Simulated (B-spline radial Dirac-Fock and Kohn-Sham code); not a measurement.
**Pa³⁺: photoemission with 65.6 eV photons**

System: protactinium as Pa³⁺, [Rn] 5f2.

The run's input, task.json:

```json
{"items": [{
  "Z": 91,
  "q": 3,
  "cfg": [[1, 0, 2], [2, 0, 2], [2, 1, 6], [3, 0, 2], [3, 1, 6], [3, 2, 10], [4, 0, 2], [4, 1, 6], [4, 2, 10], [4, 3, 14], [5, 0, 2], [5, 1, 6], [5, 2, 10], [5, 3, 2], [6, 0, 2], [6, 1, 6]],
  "A": 231,
  "rrms": 5.6995,
  "do": ["binding", "quiet", "photo"],
  "hv": [56.1, 57.6, 59.6, 65.6, 95.9, 112.0, 125.0, 255.0, 450.0, 581.0, 880.0, 1340.0, 3230.0, 5060.0, 11400.0, 14200.0, 17600.0, 23500.0, 28900.0, 30300.0, 58700.0, 90000.0, 108000.0, 130000.0]
}]}
```

Command: `python xray_run.py task.json out`

Model: the independent-particle Dirac-Slater model, thresholds from Dirac-Fock. Program: an atomic code on a B-spline grid. The asymmetry parameter β is from the dipole term alone. Kinetic energies are from the vacuum level. Open shells are spread statistically over j, without multiplet splitting.

```csv
subshell,electrons,binding (eV),kinetic (eV),σ (kb),β
5f5/2,0.86,28.54,37.06,1640,0.45
5f7/2,1.14,27.92,37.68,2110,0.45
6p1/2,2,55.44,10.16,910,1.90
6p3/2,4,46.58,19.02,690,1.21
```

Branching ratios of the spin-orbit partners (statistical value in brackets): 5f 1.28 (1.33), 6p 0.76 (2.00).

At such low photon energies correlation between channels can change these cross sections by tens of per cent.

Run: 16 s of CPU time on 1 thread of Intel(R) Xeon(R) Platinum 8488C (shared host), peak memory 0.52 GiB.

Values without a named source are computed, but for edge energies of neutral atoms, which are taken from tables.
